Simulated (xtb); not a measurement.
C7H7O (SMILES COc1cc[c]cc1), doublet, at a GFN2-xTB geometry, atoms displaced at random by about 0.06 Å a coordinate; GFN2-xTB run with xtb.

Starting point, a job that works:

The xtb input:
```
$ xtb mol.xyz --gfn 2 --chrg 0 --uhf 1 --ohess --json

# file mol.xyz
15

C     -2.52319349    -0.08913318    -0.80015755
O     -1.35679506    -0.77797048    -1.03046037
C     -0.22031815    -0.23949344    -0.25576845
C      0.91034337    -0.93707892    -0.45331322
C      2.08437774    -0.68869722     0.24657432
C      1.99329331     0.48456710     1.03558734
C      0.87041935     1.33119486     1.29601657
C     -0.43973488     0.87111179     0.52500619
H     -3.27081380    -0.58381327    -1.62884919
H     -2.92764301    -0.06570225     0.04798260
H     -2.47921153     0.96276048    -1.29005503
H      0.94109261    -1.80849483    -0.84282258
H      2.91852510    -1.17273011     0.22959941
H      0.87635426     2.18811254     1.73163772
H     -1.09391400     1.49888510     0.58173411
```

It converges to -22.50265 Eh.

Edit:
```diff
-$ xtb mol.xyz --gfn 2 --chrg 0 --uhf 1 --ohess --json
+$ xtb mol.xyz --gfn 2 --chrg 0 --uhf 1 --ohess --iterations 3 --json
```

Question: What does the program do after this edit?

Answer: --iterations 3 is too few SCF cycles. The run doesn't converge: `-1- scf: Self consistent charge iterator did not converge`.

Edit:
```diff
-$ xtb mol.xyz --gfn 2 --chrg 0 --uhf 1 --ohess --json
+$ xtb mol.xyz --gfn 3 --chrg 0 --uhf 1 --ohess --json
```

Question: Predict the outcome of the edited job.

Answer: --gfn 3 names no method. The program accepts it and gives the same energy as the correct input, -22.50265 Eh, so here the slip does no harm.

Edit:
```diff
-$ xtb mol.xyz --gfn 2 --chrg 0 --uhf 1 --ohess --json
+$ xtb mol.xyz --gfn 2 --chrg 0 --uhf 1 --ohess --charge=0 --json
```

Question: What does the program do after this edit?

Answer: An option is misspelt. The program ignores the option; the run is otherwise unchanged.
